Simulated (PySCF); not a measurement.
**NMR parameters of (H2In-mu-OMe)2**

(H2In-mu-OMe)2, C2H10In2O2, point group C1.

Cartesian coordinates in Å; atom numbers follow the order of the lines, from 1:
```xyz
16

In    1.3140   -0.5108    1.0676
H     2.0324    1.0305    1.3539
H     1.6448   -2.1181    1.5734
O    -0.8362   -0.2301    1.1351
C    -1.4816    0.6824    1.9809
In   -1.3812   -0.5809   -0.9359
H    -1.9214   -2.2047   -1.0652
H    -1.8963    0.9373   -1.5723
O     0.7868   -0.5856   -1.0364
C     1.5181    0.0387   -2.0567
H    -2.0309    0.1631    2.7873
H    -2.2081    1.3056    1.4279
H    -0.7633    1.3754    2.4567
H     1.9339   -0.7026   -2.7629
H     2.3628    0.6240   -1.6500
H     0.8918    0.7420   -2.6369
```

GIAO calculations in PySCF 2.14 on the PBE0-D3(BJ)/def2-SVP structure: isolated species, scalar relativity only through the core potential, equivalent atoms averaged; basis pcSseg-1 (def2-TZVP on In).

(1) Give the isotropic shieldings (ppm) with PBE0, wB97X-D.

(2) And the chemical shifts, against references computed in the same way?

(3) Which part of the shielding of O4/O9 depends on the functional?

Answers

(1) 
| atoms | environment | PBE0 | wB97X-D |
| --- | --- | --- | --- |
| O4/O9 | oxygen bonded to C, 2 In | 322.4 | 328.7 |
| C5/C10 | carbon bonded to O, 3 H | 127.2 | 127.3 |
| H2/H3/H7/H8 | hydrogen on a In bonded to 2 O | 25.96 | 26.16 |
| H11/H12/H13/H14/H15/H16 | hydrogen on a carbon bonded to O | 27.52 | 27.67 |
| HOMO–LUMO gap (eV) | – | 6.89 | 10.32 |

(2) 
```csv
atoms,"nucleus, reference",PBE0,wB97X-D
O4/O9,"¹⁷O, H2O",12.1,4.5
C5/C10,"¹³C, TMS",57.3,57.2
H2/H3/H7/H8,"¹H, TMS",5.31,5.22
H11/H12/H13/H14/H15/H16,"¹H, TMS",3.75,3.71
```

(3) Diamagnetic: PBE0 403, wB97X-D 403 ppm; paramagnetic: PBE0 -81, wB97X-D -74 ppm. The diamagnetic part, set mainly by inner electrons, hardly moves; the paramagnetic part goes with low-lying magnetically allowed excitations and carries the spread.

In is described by an effective core potential, so it has no shielding of its own here; spin–orbit effects on the atoms bonded to it, which can be large, are absent, and the values of these neighbours are rough. Experimental scales use liquid or dissolved standards, which lie at an offset from isolated H2O (liquid H2O: subtract about 36 ppm).

Wall time of the runs with 16 atoms in the input: PBE0/pcSseg-1 In:def2-TZVP NMR shielding, 44 s; wB97X-D/pcSseg-1 In:def2-TZVP NMR shielding, 48 s. They ran on one thread of Arm Neoverse V1. The times give a sense of scale, and aren't a controlled comparison. The hosts were shared with other jobs, which can slow a run.
